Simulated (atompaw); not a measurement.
thorium: one change to a PAW (atompaw) potential, before and after

thorium (Th), PAW, made with atompaw 4.2.0.5 (PBE, scalar-relativistic). Core [Xe] 4f14 5d10, reference 5f0 6s2 6p6 6d2 7s2 7p0. Waves: 6s (bound): rc 2.10 bohr; 7s (bound): rc 3.00 bohr; 6p (bound): rc 2.25 bohr; 7p (bound, empty): rc 3.00 bohr; 6d (bound): rc 3.00 bohr; 6d channel at 1.45 Ry: rc 3.00 bohr; 5f (bound, empty): rc 3.00 bohr; 5f channel at 0.55 Ry: rc 3.00 bohr. Local part: bessel scheme, radius 2.40 bohr. Core correction: smooth core density matched at 2.80 bohr. Augmentation charge: sinc compensation charge, radius 2.75 bohr; PAW radius 3.00 bohr; waves and projectors: modrrkj vanderbiltortho.

All-electron outer shells of the reference configuration (PBE, scalar-relativistic, ld1.x):

```json
{"shell": "5p", "level (eV)": "-190.57", "outermost node (bohr)": "0.42", "outermost maximum (bohr)": "0.73"}
{"shell": "5d", "level (eV)": "-90.90", "outermost node (bohr)": "0.44", "outermost maximum (bohr)": "0.83"}
{"shell": "6s", "level (eV)": "-45.89", "outermost node (bohr)": "0.81", "outermost maximum (bohr)": "1.42"}
{"shell": "6p", "level (eV)": "-23.33", "outermost node (bohr)": "0.93", "outermost maximum (bohr)": "1.67"}
{"shell": "7s", "level (eV)": "-4.41", "outermost node (bohr)": "1.82", "outermost maximum (bohr)": "3.53"}
{"shell": "5f", "level (eV)": "-3.80", "outermost node (bohr)": "0.46", "outermost maximum (bohr)": "1.15"}
{"shell": "6d", "level (eV)": "-3.08", "outermost node (bohr)": "1.13", "outermost maximum (bohr)": "2.43"}
{"shell": "7p", "level (eV)": "-1.25", "outermost node (bohr)": "2.27", "outermost maximum (bohr)": "4.89"}
```

Change: local potential bessel scheme, radius 1.48 bohr.

Cutoffs: the cutoffs (Ry, on a coarse ladder) from which the occupation-weighted sum of valence levels, in a spherical-Bessel basis at the reference potential, stays within 10 and 1 mRy of its value at 400 Ry; they do not see the model core or the augmentation charge, which bear on the density cutoff.

Task: What does the change do?

Result: The potential gets neither clearly harder nor softer (12 Ry and 18 Ry → 12 Ry and 18 Ry); the range in which the s phases agree narrows (upper end 3.8 → 1.2); the range in which the p phases agree narrows (upper end at the end of the scan → 1.1); neither file shows a bound ghost.

| quantity | base | changed |
| --- | --- | --- |
| cutoff, loose | 12 Ry | 12 Ry |
| cutoff, tight | 18 Ry | 18 Ry |
| bound ghosts | none | none |
| s: phases at 3.02 bohr within 0.05 rad from the reference energy up to (Ry; the scan ends near 5) | 3.8 | 1.2 |
| p: phases at 3.02 bohr within 0.05 rad from the reference energy up to (Ry; the scan ends near 5) | to the end of the scan | 1.1 |
| d: phases at 3.02 bohr within 0.05 rad from the reference energy up to (Ry; the scan ends near 5) | -0.2 | -0.1 |
| f: phases at 3.02 bohr within 0.05 rad from the reference energy up to (Ry; the scan ends near 5) | -0.3 | -0.3 |
| lowest overlap eigenvalue by channel | s 0.56, p 0.75, d 0.97, f 1.00 | s 0.55, p 0.81, d 0.90, f 1.00 |

 The cutoffs see the waves, projectors and local potential, not the compensation charge or the core.

Timing: two timed runs behind this took 10 s of wall time each, on one thread (processor not recorded).
